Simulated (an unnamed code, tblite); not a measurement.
Forces on PTCDA (C24H8O6) at its PBE-D4/def2-SVP geometry. Charge 0, multiplicity 1.

The xTB rows come from tblite. Single mean-field runs in def2-TZVP are fitted with def2-universal-jkfit. The restricted singlet is unstable towards broken spin symmetry in Hartree–Fock (as tested in another run); at HF/def2-TZVP this wasn't settled.

GFN2-xTB (tblite), largest force 1.11 eV/Å:

```xyz
38
positions Å, forces eV/Å
O    -3.603   -2.223    4.487    0.964    0.494   -0.260
C    -2.552   -1.686    4.224   -0.120   -0.105    0.429
O    -1.686   -1.379    5.270    0.212    0.174   -0.664
C    -0.444   -0.764    5.139   -0.150   -0.117    0.416
O     0.202   -0.557    6.140   -0.583   -0.183   -0.932
C    -0.015   -0.409    3.766    0.209    0.112   -0.097
C     1.220    0.210    3.570   -0.025    0.003   -0.145
C     1.642    0.553    2.276   -0.107   -0.054    0.017
C     0.851    0.291    1.142    0.009   -0.019    0.228
C     1.284    0.646   -0.214    0.136    0.083   -0.165
C     2.519    1.272   -0.468   -0.071   -0.025   -0.095
C     2.927    1.608   -1.767   -0.100   -0.058    0.090
C     2.104    1.325   -2.858    0.103    0.025    0.233
C     0.848    0.693   -2.650   -0.033   -0.026    0.101
C     0.016    0.408   -3.766   -0.209   -0.112    0.097
C    -1.219   -0.212   -3.570    0.025   -0.003    0.145
C    -1.641   -0.554   -2.277    0.107    0.053   -0.017
C    -0.850   -0.291   -1.142   -0.009    0.020   -0.228
C    -1.285   -0.645    0.214   -0.136   -0.083    0.165
C    -2.520   -1.270    0.468    0.071    0.024    0.095
C    -2.928   -1.606    1.767    0.100    0.058   -0.090
C    -2.105   -1.324    2.858   -0.103   -0.025   -0.233
C    -0.848   -0.693    2.650    0.032    0.026   -0.101
C    -0.424   -0.346    1.324    0.000    0.001   -0.001
C     0.423    0.346   -1.324    0.000    0.000    0.001
C     0.445    0.762   -5.140    0.150    0.117   -0.416
O    -0.201    0.555   -6.141    0.583    0.184    0.932
O     1.687    1.378   -5.271   -0.213   -0.174    0.664
C     2.551    1.686   -4.224    0.120    0.104   -0.429
O     3.602    2.224   -4.487   -0.964   -0.495    0.260
H     1.848    0.420    4.448   -0.364   -0.117   -0.555
H     2.620    1.038    2.162   -0.604   -0.306    0.120
H     3.194    1.511    0.364   -0.389   -0.130   -0.552
H     3.895    2.097   -1.952   -0.587   -0.300    0.142
H    -1.847   -0.424   -4.448    0.364    0.118    0.555
H    -2.619   -1.041   -2.163    0.604    0.306   -0.120
H    -3.196   -1.507   -0.364    0.390    0.130    0.552
H    -3.896   -2.094    1.952    0.587    0.299   -0.142
```

HF/def2-TZVP (unnamed code), largest force 3.73 eV/Å:

```
O 3.260 1.656 -0.732
C -1.737 -1.015 1.623
O 0.419 0.344 -1.310
C 0.401 -0.078 2.553
O -2.053 -0.670 -3.040
C 0.947 0.520 -0.569
C -0.791 -0.440 0.529
C -0.094 0.050 -0.898
C 0.147 -0.096 1.564
C 0.989 0.594 -1.070
C -0.575 -0.344 0.607
C -0.300 -0.039 -1.004
C 0.396 0.069 1.153
C -0.028 -0.022 0.086
C -0.947 -0.520 0.569
C 0.791 0.440 -0.529
C 0.094 -0.050 0.897
C -0.146 0.095 -1.564
C -0.990 -0.593 1.071
C 0.575 0.343 -0.607
C 0.301 0.038 1.004
C -0.397 -0.068 -1.153
C 0.028 0.022 -0.086
C -0.108 -0.088 0.338
C 0.108 0.088 -0.338
C -0.401 0.077 -2.553
O 2.052 0.672 3.040
O -0.419 -0.343 1.311
C 1.737 1.016 -1.623
O -3.259 -1.659 0.731
H -0.534 -0.167 -0.861
H -0.955 -0.483 0.191
H -0.615 -0.205 -0.873
H -0.887 -0.456 0.243
H 0.534 0.168 0.861
H 0.955 0.484 -0.190
H 0.615 0.204 0.873
H 0.888 0.455 -0.243
```

r2SCAN-D4/def2-TZVP (unnamed code), largest force 0.98 eV/Å:

```
O 0.870 0.437 -0.147
C -0.399 -0.182 -0.106
O 0.027 0.023 -0.086
C 0.361 0.151 0.225
O -0.575 -0.196 -0.774
C 0.162 0.095 -0.150
C -0.109 -0.054 0.010
C -0.022 -0.010 -0.005
C -0.011 -0.028 0.217
C 0.114 0.073 -0.172
C -0.019 -0.008 -0.013
C -0.077 -0.028 -0.091
C 0.039 -0.007 0.237
C 0.034 0.028 -0.107
C -0.162 -0.095 0.150
C 0.109 0.054 -0.010
C 0.022 0.010 0.005
C 0.011 0.028 -0.217
C -0.114 -0.073 0.172
C 0.020 0.008 0.013
C 0.077 0.027 0.091
C -0.039 0.007 -0.237
C -0.034 -0.028 0.107
C 0.001 0.001 -0.004
C -0.001 -0.001 0.004
C -0.361 -0.151 -0.225
O 0.575 0.196 0.774
O -0.028 -0.023 0.087
C 0.399 0.183 0.106
O -0.870 -0.437 0.146
H -0.301 -0.097 -0.456
H -0.501 -0.251 0.081
H -0.333 -0.114 -0.444
H -0.484 -0.247 0.115
H 0.301 0.098 0.456
H 0.500 0.252 -0.081
H 0.333 0.114 0.444
H 0.484 0.246 -0.115
```

Cost (38 atoms, wall time, on AMD EPYC 7R13): r2SCAN-D4/def2-TZVP single point in the unnamed code, 16 s on one NVIDIA H100 GPU, with 2 threads. The hosts and some GPUs were shared, and the unnamed code was a development build.
